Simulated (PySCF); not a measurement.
PySCF job for H8N2Si2, SMILES N[SiH2][SiH2]N, ωB97X/def2-TZVP. Geometry optimised at PBE0-D3(BJ)/def2-SVP. Other conformers were not sampled.

```python
import numpy as np
from pyscf import gto, scf, dft, lo
from pyscf.data import radii
from pyscf.prop.polarizability import rks as pol

mol = gto.M(
    atom='''
    Si    1.10124547   -0.30818702   -0.65337581
    N     1.65374321    0.94780640    0.40481647
    Si   -1.05372575   -0.69941243    0.18260369
    N    -1.65477066    0.90793501    0.53366748
    H     1.98889709   -1.51231595   -0.58251443
    H     1.03030629    0.05561393   -2.11481988
    H     0.93262896    1.53849463    0.80865918
    H     2.52041422    1.45078082    0.25617163
    H    -1.89593121   -1.52873273   -0.74840620
    H    -1.01182399   -1.42505806    1.48994259
    H    -1.77407795    1.54400658   -0.24917958
    H    -2.44849720    0.99341324    1.16156852
    ''',
    basis='def2-TZVP',
    charge=0,
    spin=0,
    max_memory=1600,
    verbose=4,
)
mf = dft.RKS(mol, xc='wb97x').density_fit(auxbasis='def2-universal-jkfit')
mf.grids.level = 3
mf.conv_tol = 1e-10
mf.max_cycle = 100
mf.kernel()
mf.analyze()

# [left out here: the lines that compute and print the populations, bond orders and multipoles]
```

Output:

```
[...]
MO #102 energy= 1.6490898849401    occ= 0
MO #103 energy= 1.66638181321269   occ= 0
MO #104 energy= 1.67451206382006   occ= 0
MO #105 energy= 1.69868867418746   occ= 0
MO #106 energy= 1.7312173545415    occ= 0
MO #107 energy= 1.74115629082643   occ= 0
MO #108 energy= 1.761309978223     occ= 0
MO #109 energy= 1.8009346370693    occ= 0
MO #110 energy= 1.81557680128827   occ= 0
MO #111 energy= 1.84309841243773   occ= 0
MO #112 energy= 1.96138910186904   occ= 0
MO #113 energy= 1.9940809202975    occ= 0
MO #114 energy= 1.99746321080348   occ= 0
MO #115 energy= 2.01985228712955   occ= 0
MO #116 energy= 2.02507297356057   occ= 0
MO #117 energy= 2.05331546906747   occ= 0
MO #118 energy= 2.05431865901941   occ= 0
MO #119 energy= 2.07376686597331   occ= 0
MO #120 energy= 2.09138497178205   occ= 0
MO #121 energy= 2.10949803644877   occ= 0
MO #122 energy= 2.11811883331622   occ= 0
MO #123 energy= 2.14057355580417   occ= 0
MO #124 energy= 2.1626289382653    occ= 0
MO #125 energy= 2.20124198782738   occ= 0
MO #126 energy= 2.22822785480952   occ= 0
MO #127 energy= 2.36580425167268   occ= 0
MO #128 energy= 2.37736507997585   occ= 0
MO #129 energy= 2.3969576414084    occ= 0
MO #130 energy= 2.41762859398666   occ= 0
MO #131 energy= 2.48107578361431   occ= 0
MO #132 energy= 2.52116740821451   occ= 0
MO #133 energy= 2.53123781782179   occ= 0
MO #134 energy= 2.54116841573755   occ= 0
MO #135 energy= 2.56687052783567   occ= 0
MO #136 energy= 2.58666980220297   occ= 0
MO #137 energy= 2.62062961069673   occ= 0
MO #138 energy= 2.6554218734925    occ= 0
MO #139 energy= 2.69360261548028   occ= 0
MO #140 energy= 2.7431913193392    occ= 0
MO #141 energy= 2.75033542380156   occ= 0
MO #142 energy= 2.82737226126703   occ= 0
MO #143 energy= 2.92417966473727   occ= 0
MO #144 energy= 2.95528373650137   occ= 0
MO #145 energy= 2.98771901295252   occ= 0
MO #146 energy= 3.01870390014022   occ= 0
MO #147 energy= 3.2545963224393    occ= 0
MO #148 energy= 3.26728240804641   occ= 0
MO #149 energy= 3.34777042232797   occ= 0
MO #150 energy= 3.39378349463978   occ= 0
MO #151 energy= 4.1844400666291    occ= 0
MO #152 energy= 4.2192057706584    occ= 0
MO #153 energy= 4.23052773857694   occ= 0
MO #154 energy= 4.23701720120463   occ= 0
MO #155 energy= 4.37244831367737   occ= 0
MO #156 energy= 4.39006583386219   occ= 0
MO #157 energy= 4.42449122174298   occ= 0
MO #158 energy= 4.43731988279853   occ= 0
MO #159 energy= 4.50374315687035   occ= 0
MO #160 energy= 4.54759796959553   occ= 0
MO #161 energy= 4.79912472673915   occ= 0
MO #162 energy= 4.8269749034038    occ= 0
MO #163 energy= 4.83281409857761   occ= 0
MO #164 energy= 4.86260252393634   occ= 0
MO #165 energy= 4.94008960172755   occ= 0
MO #166 energy= 4.95710225148658   occ= 0
MO #167 energy= 5.08554429599908   occ= 0
MO #168 energy= 5.12750336733659   occ= 0
MO #169 energy= 5.13968036265678   occ= 0
MO #170 energy= 5.16513249001931   occ= 0
MO #171 energy= 5.39894764546275   occ= 0
MO #172 energy= 5.42620908929624   occ= 0
MO #173 energy= 5.74549183699183   occ= 0
MO #174 energy= 5.80016574037856   occ= 0
MO #175 energy= 6.28418116804223   occ= 0
MO #176 energy= 6.30392041058087   occ= 0
MO #177 energy= 6.40948357622806   occ= 0
MO #178 energy= 6.51648093085932   occ= 0
MO #179 energy= 6.67017319595782   occ= 0
MO #180 energy= 6.7020518825062    occ= 0
MO #181 energy= 11.0521636043768   occ= 0
MO #182 energy= 11.1648187204352   occ= 0
MO #183 energy= 31.7599620291618   occ= 0
MO #184 energy= 31.7638004120548   occ= 0
 ** Mulliken pop on meta-lowdin orthogonal AOs  **
 ** Mulliken pop  **
pop of  0 Si 1s           1.99999
pop of  0 Si 2s           1.99970
pop of  0 Si 3s           1.04558
pop of  0 Si 4s           0.00236
pop of  0 Si 5s           0.00025
pop of  0 Si 2px          1.99986
pop of  0 Si 2py          1.99986
pop of  0 Si 2pz          1.99986
pop of  0 Si 3px          0.85308
pop of  0 Si 3py          0.71428
pop of  0 Si 3pz          0.77959
pop of  0 Si 4px          0.00809
pop of  0 Si 4py          0.00782
pop of  0 Si 4pz          0.00929
pop of  0 Si 5px          0.00042
pop of  0 Si 5py          0.00095
pop of  0 Si 5pz          0.00072
pop of  0 Si 6px          0.00003
pop of  0 Si 6py          0.00010
pop of  0 Si 6pz          0.00008
pop of  0 Si 3dxy         0.00680
pop of  0 Si 3dyz         0.00701
pop of  0 Si 3dz^2        0.01752
pop of  0 Si 3dxz         0.00618
pop of  0 Si 3dx2-y2      0.01248
pop of  0 Si 4dxy         0.00231
pop of  0 Si 4dyz         0.00107
pop of  0 Si 4dz^2        0.00253
pop of  0 Si 4dxz         0.00073
pop of  0 Si 4dx2-y2      0.00072
pop of  0 Si 4f-3         0.00029
pop of  0 Si 4f-2         0.00045
pop of  0 Si 4f-1         0.00072
pop of  0 Si 4f+0         0.00139
pop of  0 Si 4f+1         0.00011
pop of  0 Si 4f+2         0.00013
pop of  0 Si 4f+3         0.00091
pop of  1 N 1s            1.99993
pop of  1 N 2s            1.31675
pop of  1 N 3s            0.00185
pop of  1 N 4s            0.00176
pop of  1 N 5s            0.00011
pop of  1 N 2px           1.27772
pop of  1 N 2py           1.45777
pop of  1 N 2pz           1.63840
pop of  1 N 3px           0.00331
pop of  1 N 3py           0.00867
pop of  1 N 3pz           0.02076
pop of  1 N 4px           0.00098
pop of  1 N 4py           0.00097
pop of  1 N 4pz           0.00141
pop of  1 N 3dxy          0.00175
pop of  1 N 3dyz          0.00244
pop of  1 N 3dz^2         0.00132
pop of  1 N 3dxz          0.00105
pop of  1 N 3dx2-y2       0.00023
pop of  1 N 4dxy          0.00021
pop of  1 N 4dyz          0.00038
pop of  1 N 4dz^2         0.00012
pop of  1 N 4dxz          0.00020
pop of  1 N 4dx2-y2       0.00009
pop of  1 N 4f-3          0.00045
pop of  1 N 4f-2          0.00053
pop of  1 N 4f-1          0.00037
pop of  1 N 4f+0          0.00022
pop of  1 N 4f+1          0.00015
pop of  1 N 4f+2          0.00020
pop of  1 N 4f+3          0.00009
pop of  2 Si 1s           1.99999
pop of  2 Si 2s           1.99970
pop of  2 Si 3s           1.05513
pop of  2 Si 4s           0.00233
pop of  2 Si 5s           0.00023
pop of  2 Si 2px          1.99986
pop of  2 Si 2py          1.99986
pop of  2 Si 2pz          1.99986
pop of  2 Si 3px          0.85498
pop of  2 Si 3py          0.63006
pop of  2 Si 3pz          0.85614
pop of  2 Si 4px          0.00859
pop of  2 Si 4py          0.00823
pop of  2 Si 4pz          0.00774
pop of  2 Si 5px          0.00033
pop of  2 Si 5py          0.00116
pop of  2 Si 5pz          0.00050
pop of  2 Si 6px          0.00003
pop of  2 Si 6py          0.00012
pop of  2 Si 6pz          0.00005
pop of  2 Si 3dxy         0.00990
pop of  2 Si 3dyz         0.01135
pop of  2 Si 3dz^2        0.00633
pop of  2 Si 3dxz         0.00715
pop of  2 Si 3dx2-y2      0.01323
pop of  2 Si 4dxy         0.00157
pop of  2 Si 4dyz         0.00241
pop of  2 Si 4dz^2        0.00115
pop of  2 Si 4dxz         0.00132
pop of  2 Si 4dx2-y2      0.00111
pop of  2 Si 4f-3         0.00028
pop of  2 Si 4f-2         0.00063
pop of  2 Si 4f-1         0.00064
pop of  2 Si 4f+0         0.00048
pop of  2 Si 4f+1         0.00027
pop of  2 Si 4f+2         0.00067
pop of  2 Si 4f+3         0.00088
pop of  3 N 1s            1.99993
pop of  3 N 2s            1.34075
pop of  3 N 3s            0.00265
pop of  3 N 4s            0.00168
pop of  3 N 5s            0.00011
pop of  3 N 2px           1.54969
pop of  3 N 2py           1.41781
pop of  3 N 2pz           1.38169
pop of  3 N 3px           0.01545
pop of  3 N 3py           0.00730
pop of  3 N 3pz           0.00887
pop of  3 N 4px           0.00072
pop of  3 N 4py           0.00136
pop of  3 N 4pz           0.00073
pop of  3 N 3dxy          0.00107
pop of  3 N 3dyz          0.00134
pop of  3 N 3dz^2         0.00110
pop of  3 N 3dxz          0.00185
pop of  3 N 3dx2-y2       0.00181
pop of  3 N 4dxy          0.00019
pop of  3 N 4dyz          0.00020
pop of  3 N 4dz^2         0.00011
pop of  3 N 4dxz          0.00013
pop of  3 N 4dx2-y2       0.00021
pop of  3 N 4f-3          0.00015
pop of  3 N 4f-2          0.00017
pop of  3 N 4f-1          0.00032
pop of  3 N 4f+0          0.00008
pop of  3 N 4f+1          0.00020
pop of  3 N 4f+2          0.00062
pop of  3 N 4f+3          0.00026
pop of  4 H 1s            1.10433
pop of  4 H 2s            0.00248
pop of  4 H 3s            0.00111
pop of  4 H 2px           0.00179
pop of  4 H 2py           0.00257
pop of  4 H 2pz           0.00007
pop of  5 H 1s            1.12862
pop of  5 H 2s            0.00250
pop of  5 H 3s            0.00184
pop of  5 H 2px           0.00005
pop of  5 H 2py           0.00047
pop of  5 H 2pz           0.00411
pop of  6 H 1s            0.74996
pop of  6 H 2s            0.00644
pop of  6 H 3s            0.00391
pop of  6 H 2px           0.00060
pop of  6 H 2py           0.00068
pop of  6 H 2pz           0.00141
pop of  7 H 1s            0.75748
pop of  7 H 2s            0.00517
pop of  7 H 3s            0.00375
pop of  7 H 2px           0.00063
pop of  7 H 2py           0.00061
pop of  7 H 2pz           0.00114
pop of  8 H 1s            1.12155
pop of  8 H 2s            0.00267
pop of  8 H 3s            0.00172
pop of  8 H 2px           0.00167
pop of  8 H 2py           0.00128
pop of  8 H 2pz           0.00174
pop of  9 H 1s            1.09557
pop of  9 H 2s            0.00245
pop of  9 H 3s            0.00054
pop of  9 H 2px           0.00007
pop of  9 H 2py           0.00093
pop of  9 H 2pz           0.00308
pop of  10 H 1s           0.76034
pop of  10 H 2s           0.00501
pop of  10 H 3s           0.00365
pop of  10 H 2px          0.00092
pop of  10 H 2py          0.00087
pop of  10 H 2pz          0.00082
pop of  11 H 1s           0.75580
pop of  11 H 2s           0.00519
pop of  11 H 3s           0.00370
pop of  11 H 2px          0.00111
pop of  11 H 2py          0.00054
pop of  11 H 2pz          0.00083
 [note: PySCF takes these on meta-Lowdin orbitals]
 ** Mulliken atomic charges  **
charge of    0Si =      0.51675
charge of    1N =     -0.74018
charge of    2Si =      0.51576
charge of    3N =     -0.73857
charge of    4H =     -0.11235
charge of    5H =     -0.13758
charge of    6H =      0.23700
charge of    7H =      0.23122
charge of    8H =     -0.13063
charge of    9H =     -0.10265
charge of   10H =      0.22839
charge of   11H =      0.23283
Dipole moment(X, Y, Z, Debye): -0.96198,  1.74173, -0.17098
Mulliken charges [ 0.2828 -0.6357  0.2806 -0.6683 -0.0495 -0.0694  0.2461  0.2312 -0.0609
 -0.0381  0.2406  0.2407] spin [0. 0. 0. 0. 0. 0. 0. 0. 0. 0. 0. 0.]
lowdin charges [ 0.0702 -0.2876  0.0886 -0.3045 -0.0419 -0.0534  0.1565  0.15   -0.0517
 -0.0361  0.155   0.1547] spin [0. 0. 0. 0. 0. 0. 0. 0. 0. 0. 0. 0.]
meta_lowdin charges [ 0.5168 -0.7402  0.5158 -0.7386 -0.1123 -0.1376  0.237   0.2312 -0.1306
 -0.1026  0.2284  0.2328] spin [0. 0. 0. 0. 0. 0. 0. 0. 0. 0. 0. 0.]
IAO charges [ 0.6406 -0.8636  0.6371 -0.8605 -0.1441 -0.1724  0.2698  0.2638 -0.1647
 -0.1321  0.261   0.2652] spin [0. 0. 0. 0. 0. 0. 0. 0. 0. 0. 0. 0.]
bond order Si1-N2: Mayer 1.117, Wiberg (Lowdin) 1.549
bond order Si1-Si3: Mayer 0.949, Wiberg (Lowdin) 1.067
bond order Si3-N4: Mayer 1.063, Wiberg (Lowdin) 1.498
bond order Si1-H5: Mayer 0.951, Wiberg (Lowdin) 0.941
bond order Si1-H6: Mayer 0.930, Wiberg (Lowdin) 0.938
bond order Si1-H7: Mayer 0.017, Wiberg (Lowdin) 0.103
bond order N2-H7: Mayer 0.911, Wiberg (Lowdin) 0.943
bond order N2-H8: Mayer 0.924, Wiberg (Lowdin) 0.964
bond order Si3-H9: Mayer 0.936, Wiberg (Lowdin) 0.944
bond order Si3-H10: Mayer 0.959, Wiberg (Lowdin) 0.934
bond order N4-H11: Mayer 0.922, Wiberg (Lowdin) 0.960
bond order N4-H12: Mayer 0.923, Wiberg (Lowdin) 0.960
dipole / D [-0.962   1.7417 -0.171 ] traceless quadrupole (Buckingham) / D A [[ 4.6572 -0.4985 -2.4606]
 [-0.4985  0.9431 -0.2199]
 [-2.4606 -0.2199 -5.6003]]
ESP charges [ 0.446  -0.9224  0.3648 -0.9045 -0.1078 -0.1279  0.3319  0.3891 -0.1283
 -0.0678  0.3556  0.3713]
Isotropic polarizability 69.7835371161
Polarizability anisotropy 9.68001330638
 [note: both in bohr^3. PySCF takes this anisotropy from the diagonal elements only, so it depends on the axes; the off-diagonal elements (xy 2.51, xz -4.54, yz 2.14) make the rotation-invariant anisotropy larger]
```

The calculation finished and met its thresholds.

Cost: very roughly 90 core-seconds.
